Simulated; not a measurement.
Results of a calculation; reference values are marked as such.
Fe3+, 23 electrons, occupied as [Ne] 3s2 3p5 3d5 4s1 (not the ground configuration).

Code: a radial shooting solver on a logarithmic mesh with Libxc functionals. Model: scalar-relativistic Kohn-Sham, BP86, spin-polarised, spherical densities, finite nucleus; open shells are filled with parallel spins first; Fermi nuclear charge, rms radius 3.7377 fm.

Energy parts (Ry):
total: -2537.23933
kinetic: 2567.92741
electron-nucleus: -5989.28660
Hartree: 993.93327
exchange-correlation: -109.81341

Orbitals (lengths in bohr, moments of r in powers of bohr; <r^-3> diverges for s and p1/2; r(max) is where P^2 peaks):
orbital  occ.  eigenvalue (Ry)       <r^4>   r(max)      <r>  <r^-3>
1s up       1        -518.3497  0.00005428  0.03826  0.05844       -
1s down     1        -518.3081  0.00005426  0.03826  0.05844       -
2s up       1        -63.98286     0.01239   0.2224   0.2671       -
2s down     1        -63.73878     0.01224   0.2222   0.2664       -
2p up       3        -55.06641    0.009484   0.1798   0.2356   480.7
2p down     3        -54.85976    0.009339   0.1796   0.2350   482.8
3s up       1        -10.52039      0.8333   0.6946   0.7935       -
3s down     1         -9.91473      0.8651   0.6968   0.7994       -
3p up       3         -7.98395       1.087   0.7034   0.8275   64.18
3p down     2         -7.39188       1.153   0.7068   0.8368   62.43
3d up       5         -3.97086       2.351   0.6740   0.9217   6.323
3d down     0         -3.41106       2.898   0.6846   0.9569   6.045
4s up       1         -2.60318       38.99    1.931    2.138       -

The highest occupied level is 4s up at -35.418 eV. The configuration is held as typed, so some empty levels lie below it. The electron density at the nucleus is 1.524e+04 e/bohr^3 (large components only). Summed over all electrons, <r^2> = 16.49 bohr^2, which gives a Langevin (diamagnetic) susceptibility term of -13.1 x 10^-6 cm^3/mol. The density falls to 0.001 e/bohr^3 at r = 3.31 bohr.

Time and hardware: the calculation behind this needed 0.28 s (wall time) on one thread (processor not recorded).
